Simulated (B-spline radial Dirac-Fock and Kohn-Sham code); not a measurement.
The computed values come from an atomic code on a B-spline grid: ΔSCF Dirac-Fock with Breit, self-energy and vacuum polarisation, finite nucleus, configuration average. Free atoms and ions in their tabulated ground configurations, energies from the vacuum level.

Task: Order these levels by binding energy, lowest first.
A. Cf 2p1/2
B. Pb 2s
C. Po³⁺ 2p3/2
D. U⁺ 2p3/2
E. Mo⁶⁺ 1s
F. W²⁺ 2p1/2

Result: F (11568.5 eV), C (13848.9 eV), B (15874.3 eV), D (17181.1 eV), E (20100.2 eV), A (25112.1 eV).
